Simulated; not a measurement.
Species: Bk. Configuration: [Xe] 4f14 5d10 5f9 6s1.75 6p6 7s2 7p0.25 (fractional occupations, a model configuration).

Method: scalar-relativistic Kohn-Sham, TASK exchange with Perdew-Wang LDA correlation, spin-polarised, spherical densities, finite nucleus; open shells are filled with parallel spins first (spin-orbit coupling, left out, can overturn this in heavy ions); meta-GGA in the generalised Kohn-Sham scheme; Fermi nuclear charge, rms radius 5.82 fm (estimated from 0.836 A^(1/3) + 0.57 fm); computed with a radial shooting solver on a logarithmic mesh with Libxc functionals.

Energy parts (eV):
part                       energy
total                  -872103.60
kinetic                1048858.57
electron-nucleus      -2229134.88
Hartree                 322217.56
exchange-correlation    -14044.86

Orbitals (lengths in bohr, moments of r in powers of bohr):
| orbital | occ. | eigenvalue (eV) | <1/r> |
|---|---|---|---|
| 1s up | 1 | -132220.2 | 135.2 |
| 1s down | 1 | -132220.2 | 135.2 |
| 2s up | 1 | -25286.09 | 31.94 |
| 2s down | 1 | -25286.06 | 31.94 |
| 2p up | 3 | -20604.28 | 25.85 |
| 2p down | 3 | -20604.24 | 25.85 |
| 3s up | 1 | -6511.623 | 11.72 |
| 3s down | 1 | -6510.720 | 11.72 |
| 3p up | 3 | -5225.041 | 10.02 |
| 3p down | 3 | -5224.079 | 10.02 |
| 3d up | 5 | -4193.007 | 9.232 |
| 3d down | 5 | -4192.238 | 9.233 |
| 4s up | 1 | -1719.862 | 5.133 |
| 4s down | 1 | -1719.293 | 5.131 |
| 4p up | 3 | -1298.789 | 4.453 |
| 4p down | 3 | -1298.324 | 4.452 |
| 4d up | 5 | -904.4062 | 4.019 |
| 4d down | 5 | -903.8647 | 4.018 |
| 4f up | 7 | -497.5052 | 3.677 |
| 4f down | 7 | -496.5827 | 3.677 |
| 5s up | 1 | -395.4077 | 2.348 |
| 5s down | 1 | -392.9309 | 2.356 |
| 5p up | 3 | -261.7069 | 2.007 |
| 5p down | 3 | -258.3407 | 2.016 |
| 5d up | 5 | -128.3694 | 1.679 |
| 5d down | 5 | -124.0641 | 1.688 |
| 6s up | 1 | -61.0234 | 1.003 |
| 6s down | 0.75 | -56.9335 | 0.9875 |
| 6p up | 3 | -28.4132 | 0.7896 |
| 6p down | 3 | -25.5231 | 0.7637 |
| 5f up | 7 | -6.9470 | 1.125 |
| 7s up | 1 | -4.8551 | 0.3059 |
| 7s down | 1 | -4.4655 | 0.3091 |
| 5f down | 2 | -2.3216 | 1.092 |
| 7p up | 0.25 | -1.0502 | 0.2248 |

The highest occupied level is 7p up at -1.050 eV. Spin moment in Bohr magnetons: 5.5. The spin density at the nucleus is 592.2 e/bohr^3 (1s 2.4, 2s -2.1, 3s -27.5, 4s 28.4, 5s -96.0, 6s 697.8, 7s -10.8). The electron density at the nucleus is 1.061e+07 e/bohr^3 (large components only). Summed over all electrons, <r^2> = 100.5 bohr^2, which gives a Langevin (diamagnetic) susceptibility term of -79.6 x 10^-6 cm^3/mol. The density falls to 0.001 e/bohr^3 at r = 5.33 bohr.

Empty levels of this run are not shown, since the potential may be unsettled where no density lies.

Timing: the calculation behind this needed 0.45 s on one thread (processor not recorded).
